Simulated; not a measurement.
Yb I, 70 electrons, occupied as [Xe] 4f14 6s1.5 6p0.5 (fractional occupations, a model configuration). All-electron calculation, Dirac Kohn-Sham, PBE, spin-unpolarised, spherical densities, finite nucleus; open shells are shared between the two j in proportion to 2j + 1; Fermi nuclear charge, rms radius 5.3108 fm. Program: a radial shooting solver on a logarithmic mesh with Libxc functionals.

Spin-orbit splittings of the eigenvalues, e(l+1/2) - e(l-1/2), with zeta = 2 splitting/(2l+1) and mean radii in bohr:

\begin{tabular}{lrrrrr}
shell & occ. & splitting (eV) & zeta (eV) & <r> j=l-1/2 & <r> j=l+1/2 \\ \hline
2p & 6 & 1047 & 698.0 & 0.06872 & 0.07622 \\
3p & 6 & 222.2 & 148.2 & 0.2061 & 0.2201 \\
3d & 10 & 48.55 & 19.42 & 0.1935 & 0.1978 \\
4p & 6 & 50.30 & 33.53 & 0.4956 & 0.5280 \\
4d & 10 & 9.156 & 3.663 & 0.5534 & 0.5649 \\
4f & 14 & 1.317 & 0.3761 & 0.7768 & 0.8020 \\
5p & 6 & 6.087 & 4.058 & 1.368 & 1.487 \\
6p & 0.5 & 0.2674 & 0.1783 & 5.375 & 5.834 \\
\end{tabular}

Run time: the calculation behind this took 0.39 s of wall time on one thread (processor not recorded).
